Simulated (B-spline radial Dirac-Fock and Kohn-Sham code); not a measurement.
## Satellites and hypersatellites of the K lines of Ac²¹⁺

System: actinium as Ac²¹⁺, configuration [Xe] 4f14.

Input file task.json (cfg lists n, l and occupation; rrms is the nuclear radius in fm):

```json
{"items": [{
  "Z": 89,
  "q": 21,
  "cfg": [[1, 0, 2], [2, 0, 2], [2, 1, 6], [3, 0, 2], [3, 1, 6], [3, 2, 10], [4, 0, 2], [4, 1, 6], [4, 2, 10], [4, 3, 14], [5, 0, 2], [5, 1, 6]],
  "A": 227,
  "rrms": 5.6697,
  "do": ["binding", "quiet", "double"]
}]}
```

Command: `python xray_run.py task.json out`

Model: multi-electron Dirac-Fock with separately optimised hole states, Breit and Lamb-shift corrections added in first order. Program: a radial B-spline solver. Each two-hole energy is an average over J within one jj subconfiguration, not an observable level; in light atoms, where LS coupling holds, the j-resolved values are not observed lines, and for a K spectator the Kα1 hypersatellite is nearly forbidden. Correlation energy is missing from these numbers.

Lines without a spectator: Kα2 (K-L2) 87671.2 eV, Kα1 (K-L3) 90883.9 eV, Kβ3 (K-M2) 102101.5 eV, Kβ1 (K-M3) 102843.2 eV. Shifts in eV with one spectator hole (a dash: not computed, or left out as unreliable):

```csv
spectator hole,Kα2,Kα1,Kβ3,Kβ1
K (1s),+1321.7,+1474.5,+1727.9,+1764.7
L2 (2p1/2),+183.4,+262.6,–,+461.4
L3 (2p3/2),+109.8,+131.5,+298.2,–
M2 (3p1/2),–,+44.9,+78.3,+93.7
M3 (3p3/2),+18.46,–,+56.9,+59.7
M4 (3d3/2),+5.63,+2.96,–,–
M5 (3d5/2),-0.70,+4.82,–,–
```
